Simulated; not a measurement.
Dispersion coefficients C6 (hartree bohr^6) between ground-configuration atoms and ions, from the Casimir-Polder integral (3/pi) of alpha_A(iw) alpha_B(iw). Method: scalar-relativistic Kohn-Sham, PBE, spin-polarised, spherical densities, finite nucleus; open shells are filled with parallel spins first (spin-orbit coupling, left out, can overturn this in heavy ions); Fermi nuclear charge, rms radius of each element as measured or else 0.836 A^(1/3) + 0.57 fm; computed with a radial shooting solver on a logarithmic mesh with Libxc functionals. Response by self-consistent Sternheimer equations with the Hartree and adiabatic LDA kernel, the relativistic mass of each level held fixed and spin-orbit coupling left out. For heavy and open-shell atoms this level of theory can miss by tens of per cent.

C6,Au,Tb+,At,Ta,Hf+,Ar
Au,329.7,,,,,
Tb+,417.7,587.5,,,,
At,414.2,519.8,522.5,,,
Ta,560.5,764.9,702.3,1010,,
Hf+,401.1,532.5,503.8,709.1,501.4,
Ar,148.6,175.5,187.6,239.7,174.6,70.19

Static polarisabilities (bohr^3): Au ([Xe] 4f14 5d10 6s1) 35.67, Tb+ ([Xe] 4f9 6s1) 69.98, At ([Hg] 6p5) 42.14, Ta ([Xe] 4f14 5d3 6s2) 80.10, Hf+ ([Xe] 4f14 5d1 6s2) 50.60, Ar ([Ar]) 12.01. The combination rule 2 Ca Cb / ((alpha_b/alpha_a) Ca + (alpha_a/alpha_b) Cb) gives 402.6 for Hf+-Au, against 401.1 from the integral.

Cost: 6 timed runs behind this took 0.53 to 2.3 s of wall time each (median 1.9 s), on one thread (processor not recorded).
